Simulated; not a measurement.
Reaction (isomerisation): `NB(N)CO` → `COB(N)N`

Calculated with an electronic-structure code (gas phase, PBE0-D4/def2-TZVP geometries, no zero-point term in ΔE). CBS: MP2 limit from def2 TZ/QZ plus the TZ coupled-cluster correction, frozen cores. DFT in def2-TZVPP. One conformer a species, not always the lowest.

`NB(N)CO`:

Z-matrix (Å, degrees):
```
C
O 1 1.428
B 1 1.591 2 114.2
H 1 1.096 2 105.4 3 -119.7
H 1 1.101 2 110.5 3 126.9
H 2 0.960 1 107.5 3 -58.8
N 3 1.413 1 119.8 2 164.1
N 3 1.410 1 117.5 2 -15.7
H 7 1.004 3 124.2 1 175.4
H 7 1.003 3 122.3 1 -2.8
H 8 1.004 3 125.1 1 -177.4
H 8 1.005 3 119.8 1 -7.4
```

`COB(N)N`:

Z-matrix (Å, degrees):
```
C
O 1 1.399
H 1 1.097 2 111.9
H 1 1.091 2 108.2 3 118.9
H 1 1.097 2 111.9 3 -122.2
B 2 1.381 1 120.8 3 61.2
N 6 1.416 2 116.1 1 179.9
N 6 1.420 2 121.8 1 -0.1
H 7 1.003 6 121.0 2 -0.1
H 7 1.002 6 124.4 2 180.0
H 8 1.002 6 123.4 2 0.2
H 8 1.003 6 123.0 2 179.9
```

```csv
level,ΔE (kcal/mol)
PBE0-D4,-24.4
SCS-MP2/def2-TZVPP,-26.1
```

(1) What does CCSD(T)/CBS give? (Best estimate.)

Largest T1 diagnostic among the species: 0.011.

Answers

(1) Computed: -25.3 kcal/mol. The listed levels differ from it by 0.9, -0.8 kcal/mol.

From PBE to PBE0 (25 % exact exchange), in def2-TZVPP and without D4, ΔE moves by −1.2 kcal/mol. At CCSD(T), def2-SVP lies −2.0 kcal/mol from the extrapolated value and def2-TZVPP −0.1 kcal/mol. In def2-TZVPP, CCSD(T) changes the Hartree–Fock value by +4.1 kcal/mol (the triples alone add +0.5 kcal/mol) and MP2 changes it by +3.8 kcal/mol.

CCSD(T)/CBS has its own doubt, a few kJ/mol and more with outer-core shells, so smaller differences from it don't rank the levels.

Wall times of runs on species here (12 atoms): PBE0-D4/def2-TZVPP single point (2 runs), 1.9 to 2.7 s each; CCSD(T)/def2-SVP single point (2 runs), 4.4 to 6 s each; PBE0-D4/def2-TZVP relaxation (2 runs), 20 to 27 s each; PBE0-D4/def2-TZVP vibrational analysis (2 runs), 1.8 to 2.3 min each; CCSD(T)/def2-TZVPP single point (2 runs), 2.3 to 2.9 min each. They ran on 4 threads of Arm Neoverse V1 or Arm Neoverse V2 (where recorded). Some hosts were shared, so the times are rough. The program was a development build.
